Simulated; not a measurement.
Harmonic frequencies (cm⁻¹) at PBE0-D4/def2-TZVP from the program: 60, 78, 92, 128, 151, 189, 274, 386, 414, 524, 604, 652, 656, 732, 770, 818, 849, 891, 1046, 1250, 1272, 1313, 1448, 1453, 1459, 1898, 1908, 2160, 3033, 3052, 3086, 3136, 3141.

Each molecule was computed in one conformer, which needn't be the lowest.

Task: Which molecule is it?
A. `C[SiH]([AlH2])CF`
B. `C[SiH2][CH2][AlH][F]`
C. `C[CH]([AlH2])[SiH2]F`
D. `[CH3][AlH][SiH2]CF`

Result: A.

Wall-clock times of runs on species here: PBE0-D4/def2-TZVP vibrational analysis (4 runs), 2.7 to 3.7 min each. They ran on 4 threads of Arm Neoverse V1 or Arm Neoverse V2 (where recorded). Some shared hosts; development build.
